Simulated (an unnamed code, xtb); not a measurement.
Ranking isomers of C6H9Cl

7 gas-phase structures of C6H9Cl, from a drawn sample of its isomers (lower ones may exist). Each was relaxed with GFN2-xTB; where two conformers were screened, the lower at r2SCAN-D4/def2-SVP is listed:

A. `Cl[C@]12CC[C@H](C1)C2`, a singlet
B. `C[C@@H]1[C@H]2CC[C@@]12Cl`, a singlet
C. `C=C(Cl)C(=C)CC`, a singlet
D. `ClC=C1CCCC1`, a singlet
E. `C[C@@H]1C=C[C@H]1CCl`, a singlet
F. `CC1(Cl)CC=CC1`, a singlet
G. `CC#CC(C)(C)Cl`, a singlet

**Question.** Estimate their order in r2SCAN-D4/def2-SVP energy at these geometries, lowest first.

**Answer.** Calculated order at r2SCAN-D4/def2-SVP: F (0.0), D (1.2), A (9.2), C (18.1), B (26.4), E (26.9), G (29.2) kcal/mol. Less than 1 kcal/mol parts B and E, so the order within that pair means little.

Energies above the lowest of each column, in kcal/mol; the last columns are at B3LYP-D3(BJ)/def2-SVP geometries and were run for some of them only (a dash: not run or not comparable):

```csv
structure,GFN2-xTB,HF/STO-3G,r2SCAN-D4/def2-SVP,B3LYP-D3(BJ)/def2-SVP,CCSD(T)/def2-SVP + ΔMP2/def2-TZVPP
F,1.9,9.0,0.0,0.0,0.0
D,0.0,6.8,1.2,1.4,3.0
A,0.0,0.0,9.2,12.6,10.0
C,28.4,55.6,18.1,15.4,–
B,19.1,33.2,26.4,–,–
E,29.0,41.0,26.9,–,–
G,27.6,46.4,29.2,–,–
```

CCSD(T)/def2-SVP + ΔMP2/def2-TZVPP puts F lowest of those it was run on; GFN2-xTB picks A, HF/STO-3G picks A. Flexible structures stand in one conformer each, not always the lowest. Frequencies (GFN2-xTB) were run for A, D, F alone. ΔMP2 is the change of the MP2 energy from the smaller to the larger basis.

Over these structures GFN2-xTB departs from r2SCAN-D4/def2-SVP by 4.7 kcal/mol on average once a common shift is removed. The r2SCAN-D4/def2-SVP energy: about 2 s on a shared host (unnamed code).

Hardware used for the timed runs behind this: 4 threads of Arm Neoverse V2. The machines were shared, and the unnamed code was a development build.
